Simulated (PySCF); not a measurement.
Cartesian coordinates in Å; atom numbers follow the order of the lines, from 1:
```xyz
23

C    -1.941   -0.753   -1.152
O    -0.573   -0.700   -0.880
C    -0.211   -0.054    0.309
C    -0.520    1.450    0.248
C    -1.934    1.782    0.627
O    -2.591    1.257    1.457
Br   -2.660    3.312   -0.385
C     1.273   -0.336    0.556
C     2.160    0.234   -0.545
C     1.498   -1.833    0.732
H    -2.519   -1.142   -0.292
H    -2.083   -1.426   -2.009
H    -2.358    0.236   -1.425
H    -0.789   -0.477    1.157
H     0.097    1.981    0.995
H    -0.270    1.866   -0.736
H     1.522    0.165    1.510
H     2.108    1.333   -0.598
H     1.858   -0.169   -1.523
H     3.213   -0.036   -0.375
H     2.552   -2.048    0.963
H     0.882   -2.237    1.551
H     1.229   -2.371   -0.188
```

Geometry: PBE0-D3(BJ)/def2-SVP; GIAO shifts from PySCF 2.14, gas phase, non-relativistic, averaged over equivalent atoms.

At PBE0/pcSseg-1 (259 basis functions, 64 s wall time on 1 thread of an Arm Neoverse V2, shared host):
```tsv
atoms	δ (ppm)
C5	190.9
C3	81.9
C4	61.5
C1	59.4
C8	37.2
C10	22.4
C9	15.3
O6	613.5
O2	46.9
Br7	1042.7
H14	3.41
H11/H12/H13	3.29
H15	2.92
H16	2.91
H17	1.16
H21/H22/H23	1.05
H18/H19/H20	0.82
```

References, each an isolated molecule treated in the same way: $^{13}$C (σ = 184.41 ppm), $^{1}$H (σ = 31.27 ppm) against TMS; $^{17}$O (σ = 334.56 ppm) vs H2O; $^{79}$Br (σ = 2584.45 ppm) against HBr.

Q: Estimate the result of repeating the calculation with KT3/pcSseg-1.

A: 
| atoms | δ at KT3/pcSseg-1 | change |
| --- | --- | --- |
| C5 | 178.8 | -12.1 |
| C3 | 82.2 | +0.3 |
| C4 | 60.0 | -1.5 |
| C1 | 59.5 | +0.1 |
| C8 | 39.1 | +1.9 |
| C10 | 22.7 | +0.3 |
| C9 | 15.7 | +0.4 |
| O6 | 556.8 | -56.7 |
| O2 | 62.0 | +15.1 |
| Br7 | 1021.5 | -21.2 |
| H14 | 3.54 | +0.13 |
| H11/H12/H13 | 3.36 | +0.07 |
| H15 | 3.11 | +0.19 |
| H16 | 2.90 | -0.01 |
| H17 | 1.32 | +0.16 |
| H21/H22/H23 | 1.06 | +0.01 |
| H18/H19/H20 | 0.85 | +0.03 |

References, each an isolated molecule treated in the same way: $^{13}$C (182.31 ppm) and $^{1}$H (31.32 ppm) vs TMS; H2O for $^{17}$O (329.03 ppm); HBr for $^{79}$Br (2546.56 ppm).

The largest change is at O6 (carbonyl oxygen). Cost: 259 basis functions, 82 s wall time on 1 thread of an Arm Neoverse V2, shared host. The order of the carbon signals is the same at both levels.

Spin–orbit coupling is missing: it shields a carbon bonded to bromine, so the measured shift of such a carbon is lower than the computed one. Unscaled 17O shifts of doubly bonded oxygen tend to come out too high, by tens of ppm or more. Experimental scales use liquid or dissolved standards, which lie at an offset from isolated H2O (liquid H2O: subtract about 36 ppm).
